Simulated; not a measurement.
Harmonic frequencies (cm⁻¹) at PBE0-D4/def2-TZVP from the program: 36, 71, 127, 199, 253, 376, 432, 465, 518, 571, 695, 822, 900, 939, 1015, 1063, 1123, 1131, 1154, 1174, 1231, 1275, 1350, 1388, 1391, 1411, 1413, 1441, 1467, 1473, 3072, 3078, 3088, 3113, 3124, 3136.

Each molecule was computed in one conformer, which needn't be the lowest.

(1) Which molecule is it?
A. `FCC(F)CC(F)F`
B. `FCCC(F)(F)CF`
C. `CC(F)(CF)C(F)F`
D. `FC(F)CCC(F)F`

Results:

(1) D.

Wall times of runs on species here: PBE0-D4/def2-TZVP vibrational analysis (4 runs), 2.4 to 4 min each. They ran on one NVIDIA H100 GPU, with 2 threads of AMD EPYC 7R13. Shared hosts and GPUs; development build.
